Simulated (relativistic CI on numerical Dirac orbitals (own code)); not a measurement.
What each ingredient does to the levels of Rn66+

Base calculation: Dirac-Coulomb-Breit CI, separate exchange-only KLI orbitals for each configuration, a model potential for QED, unscaled Slater integrals.

Configuration list (outside the closed core [Ne]): 3s2.3p6.3d2, 3s2.3p5.3d3, 3s.3p6.3d3, 3s2.3p6.3d.4s, 3s2.3p6.3d.4p, 3s2.3p6.3d.4d, 3s2.3p5.3d2.4s, 3s2.3p6.3d.4f, 3s2.3p5.3d2.4p, 3s2.3p5.3d2.4d, 3p6.3d4, 3p5.3d5, 3p5.3d4.4s, 3p6.3d3.4s, 3p5.3d3.4s2. Double excitations out of closed p, d and f shells are left out; levels of such configurations are missing from the list, as are those of other unlisted configurations, and high levels can miss mixing partners. These lack a partner that the ground configuration has and come out too high: 3s2.3p5.3d2.4p, 3s2.3p5.3d2.4d.

Variants: (1) QED terms removed; (2) only the first 3 configurations. Shifts of the energy above 3s2.3p6.3d2 3F_2, in eV, for the lowest level and the first level of each name with at least 55 % of one term (blank where a level changes its place among those of its configuration and J or its character, or is not in the variant):

| Level | Base | Δ(1) | Δ(2) |
| --- | --- | --- | --- |
| 3s2.3p6.3d2 3F_2 | 0.000 | 0.000 | 0.000 |
| 3s2.3p6.3d2 3P_0 | 30.224 | -0.001 | +0.171 |
| 3s2.3p6.3d2 3F_3 | 148.798 | -0.364 | -0.028 |
| 3s2.3p6.3d2 1G_4 | 165.819 | -0.365 | -0.041 |
| 3s2.3p6.3d2 3P_1 | 168.334 | -0.360 | -0.001 |
| 3s2.3p6.3d2 3F_4 | 307.394 | -0.726 | -0.051 |
| 3s2.3p6.3d2 1S_0 | 348.764 | -0.721 | +0.188 |
| 3s2.3p5.3d3 3I°_7 | 640.398 | +0.948 | -0.350 |
| 3s2.3p5.3d3 3P°_1 | 643.163 | +0.950 | -0.314 |

At this charge energies of transitions that change n are usually good to better than 1 %, and those within a shell (Δn = 0) to a few per cent.

Ionisation energy from the two ground configurations alone: base 7628.7 eV. The NIST ASD value (theoretical) is 7630 eV.

LS names give the leading component of a level, which can be under half, so a name can repeat, a term be missing and a line seem to break the LS rules.

Time and hardware: 3 timed runs behind this needed 0.15 to 0.9 s of wall time each, on one thread of Intel Xeon 6975P-C (Granite Rapids). The hosts were shared with other jobs.
